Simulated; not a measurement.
Results of a calculation; reference values are marked as such.
Hs, 108 electrons, occupied as [Rn] 5f14 6d6 7s2.

Code: a radial shooting solver on a logarithmic mesh with Libxc functionals. Model: scalar-relativistic Kohn-Sham, r2SCAN, spin-polarised, spherical densities, finite nucleus; open shells are filled with parallel spins first (spin-orbit coupling, left out, can overturn this in heavy ions); meta-GGA in the generalised Kohn-Sham scheme; Fermi nuclear charge, rms radius 5.97 fm (estimated from 0.836 A^(1/3) + 0.57 fm).

Energy parts (eV):
| part | energy |
|---|---|
| total | -1157317.13 |
| kinetic | 1486517.70 |
| electron-nucleus | -3043919.18 |
| Hartree | 417395.67 |
| exchange-correlation | -17311.33 |

Orbitals (lengths in bohr, moments of r in powers of bohr):
\begin{tabular}{lrrr}
orbital & occ. & eigenvalue (eV) & <r^4> \\ \hline
1s down & 1 & -174301.0 & 7.846e-08 \\
1s up & 1 & -174301.0 & 7.846e-08 \\
2s up & 1 & -34895.60 & 9.792e-06 \\
2s down & 1 & -34895.44 & 9.792e-06 \\
2p up & 3 & -26883.03 & 0.00001108 \\
2p down & 3 & -26882.89 & 0.00001108 \\
3s up & 1 & -9269.578 & 0.0003462 \\
3s down & 1 & -9269.562 & 0.0003462 \\
3p up & 3 & -7114.334 & 0.0004874 \\
3p down & 3 & -7114.313 & 0.0004874 \\
3d up & 5 & -5697.782 & 0.0003900 \\
3d down & 5 & -5697.697 & 0.0003900 \\
4s up & 1 & -2596.237 & 0.006515 \\
4s down & 1 & -2596.143 & 0.006515 \\
4p up & 3 & -1896.255 & 0.01015 \\
4p down & 3 & -1896.192 & 0.01014 \\
4d up & 5 & -1354.179 & 0.01239 \\
4d down & 5 & -1354.088 & 0.01239 \\
4f up & 7 & -836.2320 & 0.01165 \\
4f down & 7 & -836.1345 & 0.01165 \\
5s up & 1 & -644.3740 & 0.09917 \\
5s down & 1 & -644.0664 & 0.09925 \\
5p up & 3 & -415.9753 & 0.1755 \\
5p down & 3 & -415.7318 & 0.1757 \\
5d up & 5 & -222.1138 & 0.3129 \\
5d down & 5 & -221.9203 & 0.3121 \\
6s up & 1 & -106.5779 & 2.019 \\
6s down & 1 & -105.6148 & 1.942 \\
6p up & 3 & -49.2068 & 5.452 \\
6p down & 3 & -46.9381 & 5.162 \\
5f up & 7 & -43.7245 & 1.041 \\
5f down & 7 & -43.2723 & 0.9915 \\
7s up & 1 & -8.8069 & 105.2 \\
7s down & 1 & -6.7342 & 151.1 \\
6d up & 5 & -6.4087 & 44.49 \\
6d down & 1 & -3.5327 & 70.31 \\
\end{tabular}

The highest occupied level is 6d down at -3.533 eV. The density falls to 0.001 e/bohr^3 at r = 4.61 bohr.

The calculation behind this took 0.51 s of wall time on one thread (processor not recorded).
